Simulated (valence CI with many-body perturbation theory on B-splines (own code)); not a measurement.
# Basis-set convergence for At²⁺

Computed by valence CI with perturbative core correlation (CI+MBPT): five valence electrons over a frozen Dirac-Fock core [Xe] 4f14 5d10, a basis of 9 s, 9 p, 8 d, 6 f, 3 g, 1 h functions for each j, with the one-electron correlation potential Σ1, the two-electron term Σ2, the three-electron term Σ3, Breit, model QED; selected CI, second order for the rest, scaled by the run's own slope (own B-spline code, finite nucleus).

No measured levels were compared; by estimate levels hold to about 250 cm⁻¹ or 0.2 % of their energy and the worst to 1 %, as in measured heavy ions of charge 2 to 7. Among the levels kept, up to 1700 cm⁻¹ of a level comes from second order outside the variational space, and about a tenth of that is noise between levels of different J, which matters for small intervals.

The reference run has the lowest level (6s^2 6p1/2^2 6p3/2) J=3/2 and an ionisation energy of 26.4959 eV. Its largest variational space holds 20000 state functions.

Levels are named by their leading jj configuration (3d3/2^4 stands for four electrons in 3d with j = 3/2), which in mixed levels can hold well under half, so a name can repeat and another be missing. Letters in brackets count levels of one name in rising energy.

Changed runs:
A. basis 6 s, 6 p, 5 d, 3 f, 1 g
B. basis 5 s, 5 p, 4 d, 2 f

Excitation energies of the reference run in cm⁻¹, and shifts in cm⁻¹:

```csv
Level,Reference,A,B
(6s^2 6p1/2 6p3/2^2) J=3/2,23241,-18,-102
(6s^2 6p1/2 6p3/2^2) J=5/2,29200,+38,+76
(6s^2 6p1/2 6p3/2^2) J=1/2,38125,+48,+239
(6s^2 6p3/2^3) J=3/2,62058,+17,+93
(6s^2 6p1/2^2 7s) J=1/2,93707,-127,-441
(6s^2 6p1/2^2 6d3/2) J=3/2,96698,+44,+165
(6s^2 6p1/2^2 6d5/2) J=5/2,100211,+1.8,+14
(6s 6p1/2^2 6p3/2^2) J=5/2,110328,-10,-64
(6s^2 6p1/2^2 7p1/2) J=1/2,116426,-129,-419
(6s^2 6p1/2 6p3/2 6d3/2) J=3/2 [a],117214,-58,-151
(6s^2 6p1/2 6p3/2 7s) J=3/2 [a],118597,-193,-605
(6s^2 6p1/2 6p3/2 7s) J=1/2,119293,-115,-422
Ionisation energy (eV),26.4959,-0.0216,-0.0773
```

Cost: 3 timed runs behind this took 2.2 to 4.6 min of wall time each, on one thread of Arm Neoverse V1. The hosts were shared with other jobs, which can slow a run.
